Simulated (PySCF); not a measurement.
PySCF input for B(H)3(CO) anion (CH3BO), SMILES B.[C-]#[O+] (of its parts, which are bonded in the computed structure), charge -1, multiplicity 2, PBE0/def2-TZVPD. Coordinates come from a B3LYP-D3(BJ)/def2-SVPD optimisation. The spin state was assumed, not searched. The isomer is the one that the SMILES or the coordinates give; other isomers of the formula were not compared.

```python
import numpy as np
from pyscf import gto, scf, dft, lo
from pyscf.data import radii
from pyscf.prop.polarizability import uks as pol

mol = gto.M(
    atom='''
    B    -0.10274691   -1.31665823    0.00000000
    H    -1.34375754   -1.36580752    0.00000000
    H     0.37768728   -1.85707192   -1.00209357
    H     0.37768728   -1.85707193    1.00209356
    O    -0.15884403    1.29020182    0.00000000
    C     0.39547829    0.22360467   -0.00000000
    ''',
    basis='def2-TZVPD',
    charge=-1,
    spin=1,
    max_memory=1600,
    verbose=4,
)
mf = dft.UKS(mol, xc='pbe0').density_fit(auxbasis='def2-universal-jkfit')
mf.grids.level = 3
mf.conv_tol = 1e-10
mf.max_cycle = 100
mf.kernel()
fine, coarse = mf.grids, dft.Grids(mol).set(level=1).build(with_non0tab=True)
for _ in range(3):  # follow internal instabilities
    mf.grids = coarse
    mo, _, stable, _ = mf.stability(return_status=True, nroots=4)
    mf.grids = fine
    if stable:
        break
    mf.kernel(mf.make_rdm1(mo, mf.mo_occ))
mf.analyze()

# [left out here: the lines that compute and print the populations, bond orders and multipoles]
```

Program output:

```
[...]
spin_pop of  0 B 5dz^2     0.00147
spin_pop of  0 B 5dxz     -0.00000
spin_pop of  0 B 5dx2-y2    0.00074
spin_pop of  0 B 4f-3      0.00007
spin_pop of  0 B 4f-2     -0.00000
spin_pop of  0 B 4f-1      0.00004
spin_pop of  0 B 4f+0      0.00000
spin_pop of  0 B 4f+1      0.00006
spin_pop of  0 B 4f+2      0.00000
spin_pop of  0 B 4f+3      0.00055
spin_pop of  1 H 1s        0.04340
spin_pop of  1 H 2s        0.00314
spin_pop of  1 H 3s        0.00028
spin_pop of  1 H 2px       0.00006
spin_pop of  1 H 2py       0.00001
spin_pop of  1 H 2pz       0.00000
spin_pop of  1 H 3px       0.00058
spin_pop of  1 H 3py       0.00017
spin_pop of  1 H 3pz       0.00001
spin_pop of  2 H 1s       -0.00551
spin_pop of  2 H 2s        0.00186
spin_pop of  2 H 3s        0.00000
spin_pop of  2 H 2px       0.00003
spin_pop of  2 H 2py       0.00006
spin_pop of  2 H 2pz       0.00001
spin_pop of  2 H 3px       0.00009
spin_pop of  2 H 3py       0.00031
spin_pop of  2 H 3pz      -0.00000
spin_pop of  3 H 1s       -0.00551
spin_pop of  3 H 2s        0.00186
spin_pop of  3 H 3s        0.00000
spin_pop of  3 H 2px       0.00003
spin_pop of  3 H 2py       0.00006
spin_pop of  3 H 2pz       0.00001
spin_pop of  3 H 3px       0.00009
spin_pop of  3 H 3py       0.00031
spin_pop of  3 H 3pz      -0.00000
spin_pop of  4 O 1s       -0.00000
spin_pop of  4 O 2s        0.00449
spin_pop of  4 O 3s        0.00139
spin_pop of  4 O 4s        0.00189
spin_pop of  4 O 5s        0.00300
spin_pop of  4 O 6s        0.00136
spin_pop of  4 O 2px       0.20206
spin_pop of  4 O 2py       0.02631
spin_pop of  4 O 2pz      -0.00823
spin_pop of  4 O 3px       0.00156
spin_pop of  4 O 3py       0.00111
spin_pop of  4 O 3pz       0.00002
spin_pop of  4 O 4px       0.00176
spin_pop of  4 O 4py       0.00029
spin_pop of  4 O 4pz      -0.00001
spin_pop of  4 O 5px       0.00057
spin_pop of  4 O 5py       0.00012
spin_pop of  4 O 5pz      -0.00000
spin_pop of  4 O 3dxy     -0.00002
spin_pop of  4 O 3dyz     -0.00007
spin_pop of  4 O 3dz^2     0.00003
spin_pop of  4 O 3dxz     -0.00000
spin_pop of  4 O 3dx2-y2   -0.00003
spin_pop of  4 O 4dxy      0.00003
spin_pop of  4 O 4dyz      0.00000
spin_pop of  4 O 4dz^2     0.00005
spin_pop of  4 O 4dxz      0.00000
spin_pop of  4 O 4dx2-y2    0.00084
spin_pop of  4 O 5dxy      0.00064
spin_pop of  4 O 5dyz     -0.00002
spin_pop of  4 O 5dz^2     0.00001
spin_pop of  4 O 5dxz     -0.00001
spin_pop of  4 O 5dx2-y2    0.00217
spin_pop of  4 O 4f-3      0.00001
spin_pop of  4 O 4f-2     -0.00001
spin_pop of  4 O 4f-1      0.00001
spin_pop of  4 O 4f+0      0.00001
spin_pop of  4 O 4f+1      0.00001
spin_pop of  4 O 4f+2     -0.00001
spin_pop of  4 O 4f+3     -0.00000
spin_pop of  5 C 1s       -0.00001
spin_pop of  5 C 2s        0.08204
spin_pop of  5 C 3s        0.01515
spin_pop of  5 C 4s        0.00195
spin_pop of  5 C 5s        0.00218
spin_pop of  5 C 6s        0.00180
spin_pop of  5 C 2px       0.47748
spin_pop of  5 C 2py       0.03224
spin_pop of  5 C 2pz       0.01230
spin_pop of  5 C 3px       0.00492
spin_pop of  5 C 3py       0.00013
spin_pop of  5 C 3pz       0.00001
spin_pop of  5 C 4px       0.00023
spin_pop of  5 C 4py       0.00001
spin_pop of  5 C 4pz       0.00000
spin_pop of  5 C 3dxy      0.00052
spin_pop of  5 C 3dyz      0.00002
spin_pop of  5 C 3dz^2     0.00011
spin_pop of  5 C 3dxz     -0.00034
spin_pop of  5 C 3dx2-y2    0.00404
spin_pop of  5 C 4dxy      0.00014
spin_pop of  5 C 4dyz      0.00001
spin_pop of  5 C 4dz^2    -0.00001
spin_pop of  5 C 4dxz      0.00001
spin_pop of  5 C 4dx2-y2    0.00366
spin_pop of  5 C 5dxy      0.00001
spin_pop of  5 C 5dyz     -0.00000
spin_pop of  5 C 5dz^2     0.00000
spin_pop of  5 C 5dxz      0.00001
spin_pop of  5 C 5dx2-y2    0.00426
spin_pop of  5 C 4f-3     -0.00009
spin_pop of  5 C 4f-2     -0.00002
spin_pop of  5 C 4f-1      0.00003
spin_pop of  5 C 4f+0      0.00003
spin_pop of  5 C 4f+1      0.00005
spin_pop of  5 C 4f+2     -0.00004
spin_pop of  5 C 4f+3      0.00005
 ** Mulliken Spin Density (per atom)  **
spin density of  0 B =      0.07435
spin density of  1 H =      0.04766
spin density of  2 H =     -0.00315
spin density of  3 H =     -0.00315
spin density of  4 O =      0.24136
spin density of  5 C =      0.64292
 ** Mulliken pop alpha/beta on meta-lowdin orthogonal AOs **
 ** Mulliken pop       alpha | beta **
pop of  0 B 1s        0.99986 | 0.99986
pop of  0 B 2s        0.43707 | 0.42678
pop of  0 B 3s        0.00462 | 0.00094
pop of  0 B 4s        0.00325 | 0.00016
pop of  0 B 5s        0.00685 | 0.00027
pop of  0 B 6s        0.00604 | 0.00008
pop of  0 B 2px       0.46145 | 0.46832
pop of  0 B 2py       0.42169 | 0.38328
pop of  0 B 2pz       0.47808 | 0.47381
pop of  0 B 3px       0.00095 | 0.00042
pop of  0 B 3py       0.00332 | 0.00123
pop of  0 B 3pz       0.00035 | 0.00033
pop of  0 B 4px       0.00073 | 0.00058
pop of  0 B 4py       0.00185 | 0.00141
pop of  0 B 4pz       0.00052 | 0.00054
pop of  0 B 3dxy      0.00053 | 0.00055
pop of  0 B 3dyz      0.00006 | 0.00010
pop of  0 B 3dz^2     0.00053 | 0.00038
pop of  0 B 3dxz      0.00044 | 0.00041
pop of  0 B 3dx2-y2    0.00105 | 0.00058
pop of  0 B 4dxy      0.00025 | 0.00008
pop of  0 B 4dyz      0.00003 | 0.00003
pop of  0 B 4dz^2     0.00027 | 0.00009
pop of  0 B 4dxz      0.00004 | 0.00004
pop of  0 B 4dx2-y2    0.00011 | 0.00012
pop of  0 B 5dxy      0.00216 | 0.00030
pop of  0 B 5dyz      0.00023 | 0.00024
pop of  0 B 5dz^2     0.00171 | 0.00024
pop of  0 B 5dxz      0.00003 | 0.00004
pop of  0 B 5dx2-y2    0.00132 | 0.00057
pop of  0 B 4f-3      0.00013 | 0.00006
pop of  0 B 4f-2      0.00007 | 0.00008
pop of  0 B 4f-1      0.00021 | 0.00016
pop of  0 B 4f+0      0.00002 | 0.00002
pop of  0 B 4f+1      0.00018 | 0.00013
pop of  0 B 4f+2      0.00001 | 0.00000
pop of  0 B 4f+3      0.00075 | 0.00020
pop of  1 H 1s        0.54715 | 0.50375
pop of  1 H 2s        0.00370 | 0.00056
pop of  1 H 3s        0.00043 | 0.00016
pop of  1 H 2px       0.00017 | 0.00010
pop of  1 H 2py       0.00010 | 0.00009
pop of  1 H 2pz       0.00001 | 0.00001
pop of  1 H 3px       0.00091 | 0.00033
pop of  1 H 3py       0.00043 | 0.00026
pop of  1 H 3pz       0.00008 | 0.00007
pop of  2 H 1s        0.51022 | 0.51573
pop of  2 H 2s        0.00234 | 0.00048
pop of  2 H 3s        0.00016 | 0.00016
pop of  2 H 2px       0.00006 | 0.00003
pop of  2 H 2py       0.00011 | 0.00005
pop of  2 H 2pz       0.00007 | 0.00006
pop of  2 H 3px       0.00023 | 0.00015
pop of  2 H 3py       0.00046 | 0.00015
pop of  2 H 3pz       0.00028 | 0.00028
pop of  3 H 1s        0.51022 | 0.51573
pop of  3 H 2s        0.00234 | 0.00048
pop of  3 H 3s        0.00016 | 0.00016
pop of  3 H 2px       0.00006 | 0.00003
pop of  3 H 2py       0.00011 | 0.00005
pop of  3 H 2pz       0.00007 | 0.00006
pop of  3 H 3px       0.00023 | 0.00015
pop of  3 H 3py       0.00046 | 0.00015
pop of  3 H 3pz       0.00028 | 0.00028
pop of  4 O 1s        0.99998 | 0.99998
pop of  4 O 2s        0.83963 | 0.83514
pop of  4 O 3s        0.00620 | 0.00481
pop of  4 O 4s        0.00236 | 0.00047
pop of  4 O 5s        0.00307 | 0.00007
pop of  4 O 6s        0.00142 | 0.00006
pop of  4 O 2px       0.91974 | 0.71768
pop of  4 O 2py       0.80184 | 0.77553
pop of  4 O 2pz       0.73099 | 0.73922
pop of  4 O 3px       0.00216 | 0.00060
pop of  4 O 3py       0.00178 | 0.00067
pop of  4 O 3pz       0.00026 | 0.00024
pop of  4 O 4px       0.00178 | 0.00002
pop of  4 O 4py       0.00036 | 0.00007
pop of  4 O 4pz       0.00003 | 0.00004
pop of  4 O 5px       0.00061 | 0.00004
pop of  4 O 5py       0.00022 | 0.00010
pop of  4 O 5pz       0.00001 | 0.00001
pop of  4 O 3dxy      0.00270 | 0.00272
pop of  4 O 3dyz      0.00099 | 0.00106
pop of  4 O 3dz^2     0.00127 | 0.00125
pop of  4 O 3dxz      0.00029 | 0.00029
pop of  4 O 3dx2-y2    0.00218 | 0.00221
pop of  4 O 4dxy      0.00032 | 0.00029
pop of  4 O 4dyz      0.00000 | 0.00000
pop of  4 O 4dz^2     0.00024 | 0.00019
pop of  4 O 4dxz      0.00000 | 0.00000
pop of  4 O 4dx2-y2    0.00104 | 0.00020
pop of  4 O 5dxy      0.00074 | 0.00010
pop of  4 O 5dyz      0.00016 | 0.00018
pop of  4 O 5dz^2     0.00003 | 0.00002
pop of  4 O 5dxz      0.00004 | 0.00005
pop of  4 O 5dx2-y2    0.00228 | 0.00011
pop of  4 O 4f-3      0.00011 | 0.00010
pop of  4 O 4f-2      0.00004 | 0.00005
pop of  4 O 4f-1      0.00012 | 0.00011
pop of  4 O 4f+0      0.00003 | 0.00002
pop of  4 O 4f+1      0.00004 | 0.00003
pop of  4 O 4f+2      0.00002 | 0.00003
pop of  4 O 4f+3      0.00030 | 0.00030
pop of  5 C 1s        0.99995 | 0.99996
pop of  5 C 2s        0.64392 | 0.56188
pop of  5 C 3s        0.01932 | 0.00417
pop of  5 C 4s        0.00221 | 0.00026
pop of  5 C 5s        0.00227 | 0.00008
pop of  5 C 6s        0.00184 | 0.00004
pop of  5 C 2px       0.76563 | 0.28816
pop of  5 C 2py       0.48949 | 0.45725
pop of  5 C 2pz       0.29919 | 0.28689
pop of  5 C 3px       0.00587 | 0.00094
pop of  5 C 3py       0.00558 | 0.00544
pop of  5 C 3pz       0.00047 | 0.00046
pop of  5 C 4px       0.00046 | 0.00023
pop of  5 C 4py       0.00052 | 0.00051
pop of  5 C 4pz       0.00001 | 0.00001
pop of  5 C 3dxy      0.00195 | 0.00143
pop of  5 C 3dyz      0.00131 | 0.00129
pop of  5 C 3dz^2     0.00067 | 0.00056
pop of  5 C 3dxz      0.00051 | 0.00085
pop of  5 C 3dx2-y2    0.00579 | 0.00175
pop of  5 C 4dxy      0.00028 | 0.00013
pop of  5 C 4dyz      0.00008 | 0.00007
pop of  5 C 4dz^2     0.00005 | 0.00005
pop of  5 C 4dxz      0.00007 | 0.00006
pop of  5 C 4dx2-y2    0.00382 | 0.00016
pop of  5 C 5dxy      0.00009 | 0.00008
pop of  5 C 5dyz      0.00001 | 0.00001
pop of  5 C 5dz^2     0.00003 | 0.00003
pop of  5 C 5dxz      0.00006 | 0.00005
pop of  5 C 5dx2-y2    0.00430 | 0.00004
pop of  5 C 4f-3      0.00023 | 0.00032
pop of  5 C 4f-2      0.00002 | 0.00003
pop of  5 C 4f-1      0.00020 | 0.00017
pop of  5 C 4f+0      0.00008 | 0.00005
pop of  5 C 4f+1      0.00009 | 0.00005
pop of  5 C 4f+2      0.00005 | 0.00009
pop of  5 C 4f+3      0.00050 | 0.00046
In total            12.00000 | 11.00000
 [note: PySCF takes these on meta-Lowdin orbitals]
 ** Mulliken atomic charges   ( Nelec_alpha | Nelec_beta ) **
charge of  0B =     -0.59925  (     2.83680      2.76245 )
charge of  1H =     -0.05833  (     0.55299      0.50534 )
charge of  2H =     -0.03100  (     0.51393      0.51708 )
charge of  3H =     -0.03100  (     0.51393      0.51708 )
charge of  4O =     -0.40945  (     4.32541      4.08404 )
charge of  5C =      0.12905  (     3.25694      2.61402 )

WARN: System has nonzero charge -1; the dipole moment is origin-dependent.
Location of origin: [0. 0. 0.]

Dipole moment(X, Y, Z, Debye):  0.12685,  2.41789,  0.00000
Mulliken charges [-0.3481 -0.0605 -0.0606 -0.0606 -0.339  -0.1313] spin [-0.0118  0.0617  0.0088  0.0088  0.1495  0.7829]
lowdin charges [-0.5425 -0.0222 -0.0232 -0.0232 -0.0888 -0.3001] spin [ 0.1491  0.027  -0.0031 -0.0031  0.2811  0.549 ]
meta_lowdin charges [-0.5993 -0.0583 -0.031  -0.031  -0.4095  0.129 ] spin [ 0.0744  0.0477 -0.0031 -0.0031  0.2414  0.6429]
bond order B1-H2: Mayer 0.916, Wiberg (Lowdin) 0.855
bond order B1-H3: Mayer 0.968, Wiberg (Lowdin) 0.851
bond order H2-H3: Mayer 0.019, Wiberg (Lowdin) 0.133
bond order B1-H4: Mayer 0.968, Wiberg (Lowdin) 0.851
bond order H2-H4: Mayer 0.019, Wiberg (Lowdin) 0.133
bond order H3-H4: Mayer 0.019, Wiberg (Lowdin) 0.139
bond order B1-O5: Mayer -0.004, Wiberg (Lowdin) 0.451
bond order B1-C6: Mayer 0.611, Wiberg (Lowdin) 1.375
bond order H2-C6: Mayer 0.064, Wiberg (Lowdin) 0.211
bond order H3-C6: Mayer 0.036, Wiberg (Lowdin) 0.228
bond order H4-C6: Mayer 0.036, Wiberg (Lowdin) 0.228
bond order O5-C6: Mayer 1.896, Wiberg (Lowdin) 3.207
dipole / D [0.1268 2.4179 0.    ] traceless quadrupole (Buckingham) / D A [[ 2.2778 -0.8167  0.    ]
 [-0.8167 -9.4132 -0.    ]
 [ 0.     -0.      7.1354]]
ESP charges [ 0.2053 -0.224  -0.2388 -0.2388 -0.2986 -0.2051]
Isotropic polarizability 57.4561857013
Polarizability anisotropy 18.4029771608
 [note: PySCF takes this from the diagonal elements only; the xy element, 3.61 bohr^3, is left out, so the rotationally invariant anisotropy is larger]
```

The run converged. The highest occupied alpha orbital lies above zero, at +0.031 hartree, so the extra electron may be unbound at this level and held by the finite basis; the polarizability in particular depends on the diffuse functions used.

Cost: very roughly 90 core-seconds.
